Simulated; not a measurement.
Reaction (ligand exchange at the Al–C bond): `C=[CH][Al]([CH3])[SiH3]` + HCl → `[CH3][Al]([SiH3])[Cl]` + ethylene

Isolated molecules relaxed with PBE0-D4/def2-TZVP; ΔE leaves out vibrations. CCSD(T)/CBS is the MP2 limit (def2-TZVPP, def2-QZVPP) plus CCSD(T) − MP2 in def2-TZVPP, frozen cores. This one scheme is used for every species. Functionals use def2-TZVPP. Each species was taken in one conformer, which may not be the lowest.

`C=[CH][Al]([CH3])[SiH3]`:

Z-matrix (Å, degrees):
```
C
Al 1 1.954
H 1 1.092 2 113.5
H 1 1.096 2 110.5 3 121.2
H 1 1.096 2 110.6 3 -121.3
C 2 1.945 1 120.8 3 179.4
Si 2 2.465 1 123.1 3 -0.6
C 6 1.336 2 120.7 1 -180.0
H 6 1.091 2 122.9 1 0.0
H 7 1.494 2 112.0 1 -120.6
H 7 1.494 2 111.9 1 120.3
H 7 1.492 2 112.8 1 -0.1
H 8 1.089 6 123.1 2 180.0
H 8 1.089 6 121.8 2 0.0
```

HCl:

Cartesian coordinates in Å:
```
Cl -0.328 -0.516 -0.188
H 0.328 0.516 0.188
```

`[CH3][Al]([SiH3])[Cl]`:

Cartesian coordinates in Å:
```
C 0.928 1.700 0.213
Al 0.569 -0.062 -0.523
Si -1.267 -1.524 0.180
Cl 1.840 -0.793 -2.041
H 1.105 1.637 1.292
H 0.064 2.358 0.076
H 1.796 2.174 -0.249
H -1.296 -2.813 -0.563
H -2.580 -0.845 -0.021
H -1.159 -1.831 1.636
```

`C=C`:

```xyz
6

C     0.535   -0.254   -0.294
C    -0.535    0.254    0.294
H     1.529   -0.125    0.122
H     0.464   -0.819   -1.217
H    -1.529    0.125   -0.122
H    -0.464    0.819    1.217
```

Question: Is it downhill or uphill in electronic energy at CCSD(T)/CBS, and by how much? (Estimate.)

Answer: The calculation gave: Downhill: ΔE = -165.7 kJ/mol.

Question: What do these levels give: B2PLYP, HF/def2-TZVPP, MP2/def2-TZVPP, CCSD(T)/def2-TZVPP, MP2/CBS(def2), CCSD/CBS(def2)? (Estimate.)

Answer: Computed: B2PLYP -169.0, HF/def2-TZVPP -182.1, MP2/def2-TZVPP -164.7, CCSD(T)/def2-TZVPP -161.7, MP2/CBS(def2) -168.7, CCSD/CBS(def2) -168.4 kJ/mol.

Largest T1 diagnostic among the species: 0.012.

From PBE to PBE0 (25 % exact exchange), in def2-TZVPP and without D4, ΔE moves by −3.7 kJ/mol. In def2-TZVPP, CCSD(T) changes the Hartree–Fock value by +20.4 kJ/mol (the triples alone add +2.7 kJ/mol) and MP2 changes it by +17.4 kJ/mol.

Wall-clock times of runs on species here (2 to 14 atoms): PBE0-D4/def2-TZVPP single point (4 runs), 0.2 to 4.2 s each on 2 to 4 threads; PBE0-D4/def2-TZVP relaxation (4 runs), 0.65 to 37 s each on 2 to 4 threads; PBE0-D4/def2-TZVP vibrational analysis (3 runs), 1.5 to 76 s each on 2 threads; MP2/def2-QZVPP single point (2 runs), 11 to 35 s each on 2 to 4 threads. They ran on AMD EPYC 7R13 or Arm Neoverse V1 (where recorded). Some hosts were shared, so the times are rough. The program was a development build.
